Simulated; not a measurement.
Reaction (cleavage of the Ge–Al bond): `[Cl][AlH][GeH3]` + `BNC=C` → `B[N]([GeH3])C=C` + `[AlH2][Cl]`

Computed with an electronic-structure code on PBE0-D4/def2-TZVP structures; ΔE is electronic, products minus reactants. CCSD(T)/CBS is the MP2 limit (def2-TZVPP, def2-QZVPP) plus CCSD(T) − MP2 in def2-TZVPP, frozen cores. This one scheme is used for every species. Functionals use def2-TZVPP. For Ge outer-core shells are correlated without core-valence functions, which leaves a few kJ/mol of doubt a bond. Scalar relativity is left out up to krypton. One conformer a species, not always the lowest.

`[Cl][AlH][GeH3]`:

Z-matrix (Å, degrees):
```
Ge
Al 1 2.467
H 1 1.540 2 112.3
H 1 1.540 2 111.0 3 120.5
H 1 1.540 2 111.0 3 -120.5
Cl 2 2.102 1 116.8 3 179.7
H 2 1.580 1 126.7 3 -0.3
```

`BNC=C`:

Cartesian coordinates in Å:
```
B 0.632 -1.291 1.188
N 0.503 -0.445 0.087
C -0.513 0.480 -0.127
C -0.614 1.276 -1.186
H -0.196 -1.240 2.049
H 1.565 -2.036 1.230
H 1.193 -0.475 -0.650
H -1.248 0.504 0.670
H 0.116 1.259 -1.989
H -1.438 1.968 -1.273
```

`B[N]([GeH3])C=C`:

Cartesian coordinates in Å:
```
B -1.407 1.341 0.208
N -0.399 0.376 0.070
Ge 0.430 0.092 -1.588
C 0.010 -0.393 1.163
C 0.949 -1.335 1.165
H -1.914 1.497 1.282
H -1.738 1.987 -0.742
H 1.934 0.362 -1.435
H -0.228 1.072 -2.558
H 0.198 -1.367 -2.006
H -0.526 -0.156 2.078
H 1.515 -1.612 0.283
H 1.177 -1.864 2.080
```

`[AlH2][Cl]`:

```xyz
4

Al   -0.083   -0.062    0.123
Cl    0.998    0.753   -1.479
H    -0.556    0.923    1.257
H    -0.359   -1.613    0.100
```

CCSD(T)/CBS gives +7.2 kcal/mol.

Q: Another level gave +7.8 kcal/mol. Which?
A. ωB97X-V/def2-TZVPP
B. PBE/def2-TZVPP
C. CCSD(T)/def2-TZVPP
D. SCS-MP2/def2-TZVPP

A: A. ωB97X-V 7.8, SCS-MP2/def2-TZVPP 4.6, PBE 13.3, CCSD(T)/def2-TZVPP 6.5 kcal/mol.

Largest T1 diagnostic among the species: 0.013.

The D4 term adds −2.3 kcal/mol with B3LYP and −1.2 kcal/mol with PBE0; it sums over pairs of atoms, weighted by their polarisabilities, and B3LYP, whose exchange is more repulsive, gets the larger term. In def2-TZVPP, CCSD(T) changes the Hartree–Fock value by −1.4 kcal/mol (the triples alone add −0.5 kcal/mol) and MP2 changes it by −3.2 kcal/mol.

B3LYP here is the variant with VWN-RPA as its local correlation; programs differ in this.

CCSD(T)/CBS has its own doubt, a few kJ/mol and more with outer-core shells, so smaller differences from it don't rank the levels.

Wall-clock times of runs on species here (4 to 13 atoms): PBE0-D4/def2-TZVPP single point (4 runs), 0.5 to 9 s each on 2 to 4 threads, plus one NVIDIA H100 GPU for one of the runs; CCSD(T)/def2-QZVPP single point, 4.3 s on 4 threads; MP2/def2-QZVPP single point (3 runs), 9 to 14 s each on 2 to 4 threads, plus one NVIDIA H100 GPU for one of the runs; PBE0-D4/def2-TZVP vibrational analysis (3 runs), 2.9 to 56 s each on 2 to 4 threads. They ran on various AMD EPYC and Arm Neoverse processors (where recorded). Some hosts and some GPUs were shared with other jobs. The program was a development build.
